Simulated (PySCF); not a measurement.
## `[BH3-][C@@H]1C[Si@@H](F)[SiH2]1`, [C2H9BFSi2]-, charge -1

Molfile (atoms numbered from 1):
```
C2H9BFSi2
     RDKit          3D

 15 15  0  0  0  0  0  0  0  0999 V2000
   -1.8417   -0.2736    0.2583 B   0  0  0  0  0  0  0  0  0  0  0  0
   -0.5639    0.4453   -0.5351 C   0  0  2  0  0  0  0  0  0  0  0  0
    0.4402   -0.6276   -1.0529 C   0  0  0  0  0  0  0  0  0  0  0  0
    1.6651   -0.6081    0.4037 Si  0  0  1  0  0  4  0  0  0  0  0  0
    3.2407   -0.5804   -0.1511 F   0  0  0  0  0  0  0  0  0  0  0  0
    0.5208    1.3607    0.7220 Si  0  0  0  0  0  4  0  0  0  0  0  0
   -1.4136   -0.9449    1.1961 H   0  0  0  0  0  0  0  0  0  0  0  0
   -2.5956    0.5854    0.6903 H   0  0  0  0  0  0  0  0  0  0  0  0
   -2.4429   -0.9991   -0.5161 H   0  0  0  0  0  0  0  0  0  0  0  0
   -0.9510    1.0501   -1.3636 H   0  0  0  0  0  0  0  0  0  0  0  0
   -0.0700   -1.5689   -1.2606 H   0  0  0  0  0  0  0  0  0  0  0  0
    0.9233   -0.3170   -1.9895 H   0  0  0  0  0  0  0  0  0  0  0  0
    1.8116   -1.8424    1.1860 H   0  0  0  0  0  0  0  0  0  0  0  0
    1.2317    2.6148    0.3199 H   0  0  0  0  0  0  0  0  0  0  0  0
    0.0407    1.7138    2.0708 H   0  0  0  0  0  0  0  0  0  0  0  0
  1  2  1  0
  2  3  1  0
  3  4  1  0
  4  5  1  0
  4  6  1  0
  6  2  1  0
  1  7  1  0
  1  8  1  0
  1  9  1  0
  2 10  1  6
  3 11  1  0
  3 12  1  0
  4 13  1  1
  6 14  1  0
  6 15  1  0
M  CHG  1   1  -1
M  END
```

Computed with TDDFT wB97X-D/aug-cc-pVDZ circular dichroism and optical rotation, one conformer, gas phase in PySCF. Geometry: GFN2-xTB.

For a gas-phase anion, states above the detachment energy (about 4.4 eV, taken as minus the energy of the highest occupied orbital) lie in the continuum and depend on the basis.

(1) Draw the ECD and absorption spectra from the lowest 16 states, each a Gaussian of half-width 0.35 eV at 1/e height.

Results:

(1) 
| E (eV) | λ (nm) | Δε (L mol⁻¹ cm⁻¹) | ε (L mol⁻¹ cm⁻¹) |
| --- | --- | --- | --- |
| 4.48 | 277 | -0.21 | 58.4 |
| 4.58 | 271 | -0.44 | 147 |
| 4.68 | 265 | -0.74 | 330 |
| 4.78 | 259 | -1.02 | 666 |
| 4.88 | 254 | -0.99 | 1210 |
| 4.98 | 249 | -0.26 | 1980 |
| 5.08 | 244 | +1.69 | 2940 |
| 5.18 | 239 | +5.20 | 3990 |
| 5.28 | 235 | +10.11 | 5020 |
| 5.38 | 230 | +15.42 | 5940 |
| 5.48 | 226 | +19.47 | 6670 |
| 5.58 | 222 | +20.88 | 7190 |
| 5.68 | 218 | +19.62 | 7470 |
| 5.78 | 214 | +17.00 | 7490 |
| 5.88 | 211 | +14.53 | 7220 |

Δε uses R in velocity form, ε uses f in length form. Only the states computed contribute, so the short-wavelength end is incomplete.

Cost: the PySCF run behind this (15 atoms in its input) took 2.2 min on one thread of Arm Neoverse V1, with a peak memory of 1 GiB. The host was shared, so the time is rough.
